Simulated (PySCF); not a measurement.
fluoroethane (C₂H₅F), singlet, at a GFN2-xTB geometry.

PySCF was given this input:
```python
from pyscf import gto, scf, tdscf

mol = gto.Mole()
mol.atom = '''
    C     1.183258   -0.137961    0.246484
    C    -0.310337   -0.401227    0.219799
    F    -0.954788    0.576746   -0.501552
    H     1.678522   -0.916968    0.818683
    H     1.580896   -0.131135   -0.765330
    H     1.385890    0.826004    0.706529
    H    -0.743833   -0.381014    1.225134
    H    -0.545911   -1.352469   -0.268740
'''
mol.basis = '6-31g'
mol.charge = 0
mol.spin = 0
mol.verbose = 3
mol.build()

mf = scf.RHF(mol)
mf.kernel()
td = mf.TDHF()
td.nstates = 5
td.kernel()
td.analyze()
```

Q: Give the total energy at the level HF/6-31G, TDHF in PySCF.

A: -178.019734 Ha

Q: Give the nuclear repulsion energy at the level HF/6-31G, TDHF.

A: 79.5050 Eh

Q: What number of basis functions does HF/6-31G, TDHF give?

A: 37

Q: Predict the dipole moment from HF/6-31G, TDHF.

A: 2.42 D
